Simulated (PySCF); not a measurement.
**Computed properties of Al(H)2(Me)(PH3) (CH8AlP), SMILES P.[CH3][AlH2] (of its parts, which are bonded in the computed structure), neutral, multiplicity 1**

Al(H)2(Me)(PH3) (CH8AlP), SMILES P.[CH3][AlH2] (of its parts, which are bonded in the computed structure), neutral, multiplicity 1. Geometry optimised at B3LYP-D3(BJ)/def2-SVP. One conformer was computed; it need not be the lowest. All values are computed for the isolated molecule unless a solvent is named; none is compared with measurement here.

**Structure.** The optimised structure has Cs symmetry. All 27 harmonic modes at B3LYP-D3(BJ)/def2-SVP (PySCF) are real, so it is a minimum.

**Vibrations.** The strongest infrared lines (harmonic, unscaled, degenerate partners summed) lie at 717 cm⁻¹ (448 km/mol, H 80 %, C 12 %, Al 9 %), 1863 cm⁻¹ (279 km/mol, H 95 %), 779 cm⁻¹ (218 km/mol, H 93 %). The softest mode is at 88 cm⁻¹ and the zero-point energy is 47.2 kcal/mol.

**Electronic structure.** HF/def2-TZVPD (PySCF) places the frontier levels at -10.47 and 1.52 eV, a gap of 11.99 eV, and gives a dipole moment of 4.10 D and a mean polarisability of 70.2 bohr³.

**Excitations.** TDDFT-CAM-B3LYP/def2-SVPD (PySCF) has S1 at 6.62 eV (187 nm, f = 0.001, dark); the most intense of the 10 singlets computed lies at 6.63 eV (f = 0.07). T1 (TDA) is at 6.19 eV. No vertical singlet excitation falls in the visible range (under 3.1 eV).

**NMR.** GIAO shifts at B3LYP/pcSseg-1 (PySCF) (non-relativistic, atoms alike by connectivity averaged): ¹³C at -11.8 ppm against TMS; ¹H from -0.3 to 4.3 ppm against TMS.
